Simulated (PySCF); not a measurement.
The aim was a calculation of OSn, charge -1, doublet, geometry from GFN2-xTB (such geometries of metal compounds can be far from the true shape) (a state made from the parent by changing its charge; the spin is typed, not shown lowest) (core potentials on Sn) (in this run its highest filled SCF level lies above zero, so its values depend strongly on the basis, on diffuse functions most of all) with M06L/def2-TZVP (PySCF).

Here is a job for PySCF.
```python
from pyscf import gto, scf, dft

mol = gto.M(
    atom='''
Sn   -0.00000000   -0.00000000   -0.50417908
O     0.00000000    0.00000000    3.15111930
''',
    basis='def2-tzvp',
    ecp={'Sn': 'def2-tzvp'},
    charge=-1,
    spin=1,
    verbose=4,
)

mf = dft.UKS(mol)
mf.xc = 'm06l'
mf.kernel()
```

Output, abridged:

```
cycle= 8 E= -282.262009371575  delta_E= 6.83  |g|= 1.42  |ddm|= 4.39
cycle= 9 E= -285.500944471483  delta_E= -3.24  |g|= 1.45  |ddm|= 3.91
cycle= 10 E= -285.418741529891  delta_E= 0.0822  |g|= 1.44  |ddm|= 0.0933
cycle= 11 E= -285.515797832323  delta_E= -0.0971  |g|= 1.48  |ddm|= 0.0613
cycle= 12 E= -286.057571649295  delta_E= -0.542  |g|= 1.61  |ddm|= 0.226
cycle= 13 E= -285.896844483354  delta_E= 0.161  |g|= 1.58  |ddm|= 0.0579
cycle= 14 E= -289.100547834879  delta_E= -3.2  |g|= 0.78  |ddm|= 1.69
cycle= 15 E= -288.97005956136  delta_E= 0.13  |g|= 0.849  |ddm|= 0.15
cycle= 16 E= -288.594988906632  delta_E= 0.375  |g|= 1.18  |ddm|= 0.49
cycle= 17 E= -288.945312611948  delta_E= -0.35  |g|= 0.838  |ddm|= 0.317
cycle= 18 E= -289.522150837655  delta_E= -0.577  |g|= 0.124  |ddm|= 0.864
cycle= 19 E= -289.15715261574  delta_E= 0.365  |g|= 0.695  |ddm|= 0.668
cycle= 20 E= -289.273621116746  delta_E= -0.116  |g|= 0.599  |ddm|= 0.137
cycle= 21 E= -289.297846060988  delta_E= -0.0242  |g|= 0.577  |ddm|= 0.031
cycle= 22 E= -289.46033408458  delta_E= -0.162  |g|= 0.39  |ddm|= 0.848
cycle= 23 E= -289.28964134159  delta_E= 0.171  |g|= 0.574  |ddm|= 0.857
cycle= 24 E= -289.334460815056  delta_E= -0.0448  |g|= 0.526  |ddm|= 0.0539
cycle= 25 E= -289.304519381586  delta_E= 0.0299  |g|= 0.554  |ddm|= 0.0577
cycle= 26 E= -289.282508103931  delta_E= 0.022  |g|= 0.574  |ddm|= 0.0285
cycle= 27 E= -289.423844110578  delta_E= -0.141  |g|= 0.434  |ddm|= 0.898
cycle= 28 E= -289.543436821687  delta_E= -0.12  |g|= 0.162  |ddm|= 0.247
cycle= 29 E= -289.567718627263  delta_E= -0.0243  |g|= 0.0458  |ddm|= 0.241
cycle= 30 E= -289.568973072771  delta_E= -0.00125  |g|= 0.0267  |ddm|= 0.0696
cycle= 31 E= -289.569762029333  delta_E= -0.000789  |g|= 0.0136  |ddm|= 0.0598
cycle= 32 E= -289.569638569915  delta_E= 0.000123  |g|= 0.0214  |ddm|= 0.0277
cycle= 33 E= -289.569749604893  delta_E= -0.000111  |g|= 0.0178  |ddm|= 0.00807
cycle= 34 E= -289.570018130258  delta_E= -0.000269  |g|= 0.00254  |ddm|= 0.0247
cycle= 35 E= -289.570025815307  delta_E= -7.69e-06  |g|= 0.00162  |ddm|= 0.00793
cycle= 36 E= -289.570029249736  delta_E= -3.43e-06  |g|= 0.000831  |ddm|= 0.00416
cycle= 37 E= -289.570030579554  delta_E= -1.33e-06  |g|= 0.000723  |ddm|= 0.00327
cycle= 38 E= -289.570031458997  delta_E= -8.79e-07  |g|= 0.000437  |ddm|= 0.00199
cycle= 39 E= -289.570031890897  delta_E= -4.32e-07  |g|= 0.000393  |ddm|= 0.00125
cycle= 40 E= -289.570032104969  delta_E= -2.14e-07  |g|= 0.000396  |ddm|= 0.000568
cycle= 41 E= -289.570031890296  delta_E= 2.15e-07  |g|= 0.0004  |ddm|= 0.000579
cycle= 42 E= -289.570027911844  delta_E= 3.98e-06  |g|= 0.00076  |ddm|= 0.0112
cycle= 43 E= -289.570022953054  delta_E= 4.96e-06  |g|= 0.000585  |ddm|= 0.0314
cycle= 44 E= -289.570022936622  delta_E= 1.64e-08  |g|= 0.00059  |ddm|= 0.00077
cycle= 45 E= -289.570023550193  delta_E= -6.14e-07  |g|= 0.000359  |ddm|= 0.00636
cycle= 46 E= -289.570023750414  delta_E= -2e-07  |g|= 0.000291  |ddm|= 0.00887
cycle= 47 E= -289.570024229418  delta_E= -4.79e-07  |g|= 0.000215  |ddm|= 0.00289
cycle= 48 E= -289.570024882604  delta_E= -6.53e-07  |g|= 0.000201  |ddm|= 0.00337
cycle= 49 E= -289.570025294114  delta_E= -4.12e-07  |g|= 0.000213  |ddm|= 0.0022
cycle= 50 E= -289.570024487922  delta_E= 8.06e-07  |g|= 0.000197  |ddm|= 0.00421
SCF not converged.
SCF energy = -289.570024487922 after 50 cycles  <S^2> = 2.0493797  2S+1 = 3.0327411
```

Task: What went wrong, and how is it mended?

Result: Coordinates in bohr were typed where the program reads ångström. The run doesn't converge: `SCF not converged.`. Mend: convert the coordinates to ångström or declare the unit.
```diff
     atom='''
-Sn   -0.00000000   -0.00000000   -0.50417908
-O     0.00000000    0.00000000    3.15111930
+Sn   -0.00000000   -0.00000000   -0.26680008
+O     0.00000000    0.00000000    1.66750052
 ''',
```
The mended run converges to -289.70606 Eh.
